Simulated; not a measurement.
Computed order of ionisation of moscovium. At each step one electron was removed from each of the four highest sub-shells of the ion before, moves of one valence electron (up to charge 6) and the configuration listed by NIST were tried, and the lowest configuration was kept. Code: a radial shooting solver on a logarithmic mesh with Libxc functionals. Model: Dirac Kohn-Sham, PBE, spin-unpolarised, spherical densities, finite nucleus; Fermi nuclear charge, rms radius of each element as measured or else 0.836 A^(1/3) + 0.57 fm. Sub-shells are occupied by j as written (lower j first in brackets).

species                  lowest configuration found  margin to the next tried (eV)  IE (eV)
Mc14+                  [Rn] 5f14 6d(3/2: 1, 5/2: 0)                         59.154   238.99
Mc15+                                     [Rn] 5f14                         60.115   319.47
Mc16+                  [Hg] 5f14 6p(1/2: 2, 3/2: 3)                         53.245   341.24
Mc17+                  [Hg] 5f14 6p(1/2: 2, 3/2: 2)                         56.363   363.26
Mc18+                  [Hg] 5f14 6p(1/2: 2, 3/2: 1)                         59.592   385.53
Mc19+                  [Hg] 5f14 6p(1/2: 2, 3/2: 0)                         62.926   474.42
Mc20+    [Hg] 5f(5/2: 6, 7/2: 7) 6p(1/2: 2, 3/2: 0)                          8.248   507.93
Mc21+    [Hg] 5f(5/2: 6, 7/2: 6) 6p(1/2: 2, 3/2: 0)                          3.741   541.13
Mc22+    [Hg] 5f(5/2: 6, 7/2: 6) 6p(1/2: 1, 3/2: 0)                          0.916   568.18
Mc23+                       [Hg] 5f(5/2: 6, 7/2: 6)                          3.757   602.16
Mc24+                       [Hg] 5f(5/2: 6, 7/2: 5)                          9.479   637.72
Mc25+                       [Hg] 5f(5/2: 6, 7/2: 4)                          9.710   673.83
Mc26+                       [Hg] 5f(5/2: 6, 7/2: 3)                          9.944   710.50
Mc27+                       [Hg] 5f(5/2: 6, 7/2: 2)                         10.180   747.70

Spin polarisation and multiplet splitting are left out, so open shells lie too high by an amount that depends on their filling.

Run times: 15 timed runs behind this took 0.23 to 0.25 s of wall time each (median 0.24 s), on one thread (processor not recorded).
